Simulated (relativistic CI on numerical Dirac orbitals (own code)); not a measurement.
## Mc XCVII: q coefficients and field-shift factors

Computed by Dirac-Coulomb-Breit CI, orbitals from a KLI potential per configuration, derivatives by finite differences, unscaled Slater integrals, QED left out (own radial code, finite nucleus).

Configuration list (outside the closed core [Ne]): 3s²3p⁶3d, 3s²3p⁵3d², 3s3p⁶3d², 3s²3p⁶4s, 3s²3p⁶4p, 3p⁶3d³, 3p⁵3d⁴. Double excitations out of closed p, d and f shells are left out; levels of such configurations are missing from the list, as are those of other unlisted configurations, and high levels can miss mixing partners.

With x = (α/α₀)² − 1 an excitation energy changes as ω = ω₀ + qx; K = 2q/ω₀ is the relative enhancement. Terms are leading LS components, so labels can repeat. The field-shift factor is F = δν/δ⟨r²⟩ for the transition from the lowest level.

Lowest level 3s²3p⁶3d ²D3/2.

| Level | ω₀ (cm⁻¹) | q (cm⁻¹) | K | F (GHz/fm²) |
| --- | --- | --- | --- | --- |
| 3s²3p⁵3d² ⁴D°3/2 | 3751338 | 528200 | 0.282 | 1280 |
| 3s²3p⁵3d² ⁴D°1/2 | 3833736 | 550400 | 0.287 | 1290 |
| 3s²3p⁵3d² ⁴F°5/2 | 3844815 | 509600 | 0.265 | 1280 |
| 3s²3p⁵3d² ²G°7/2 | 3845988 | 481900 | 0.251 | 1280 |
| 3s²3p⁵3d² ²P°3/2 | 4237864 | 573800 | 0.271 | 1320 |
| 3s²3p⁶3d ²D5/2 | 4756915 | 5.019e+06 | 2.11 | 1660 |
| 3s²3p⁵3d² ⁴D°5/2 | 8410433 | 5.522e+06 | 1.31 | 2930 |
| 3s²3p⁵3d² ⁴G°9/2 | 8439293 | 5.474e+06 | 1.3 | 2930 |
| 3s²3p⁵3d² ⁴F°7/2 | 8509115 | 5.5e+06 | 1.29 | 2940 |
| 3s²3p⁵3d² ²H°11/2 | 8573930 | 5.436e+06 | 1.27 | 2940 |
| 3s²3p⁵3d² ⁴D°3/2 | 8583958 | 5.527e+06 | 1.29 | 2940 |
| 3s²3p⁵3d² ⁴P°5/2 | 8595690 | 5.51e+06 | 1.28 | 2940 |
| 3s²3p⁵3d² ²G°7/2 | 8616769 | 5.483e+06 | 1.27 | 2940 |
| 3s²3p⁵3d² ²S°1/2 | 8739290 | 5.536e+06 | 1.27 | 2950 |
| 3s²3p⁵3d² ²G°7/2 | 8785689 | 5.504e+06 | 1.25 | 2960 |
| 3s²3p⁵3d² ⁴D°5/2 | 8819963 | 5.536e+06 | 1.26 | 2970 |
| 3s²3p⁵3d² ²G°9/2 | 8838933 | 5.484e+06 | 1.24 | 2960 |
| 3s²3p⁵3d² ⁴S°3/2 | 8886703 | 5.56e+06 | 1.25 | 2970 |
| 3s²3p⁵3d² ²D°3/2 | 9141530 | 5.573e+06 | 1.22 | 2920 |
| 3s²3p⁵3d² ²F°5/2 | 9202080 | 5.538e+06 | 1.2 | 2990 |
| 3s²3p⁵3d² ²P°1/2 | 9278478 | 5.557e+06 | 1.2 | 2960 |
| 3s²3p⁵3d² ⁴G°11/2 | 13170780 | 1.047e+07 | 1.59 | 4600 |
| 3s²3p⁵3d² ²D°5/2 | 13314828 | 1.052e+07 | 1.58 | 4610 |

At this charge energies of transitions that change n are usually good to better than 1 %, and those within a shell (Δn = 0) to a few per cent.
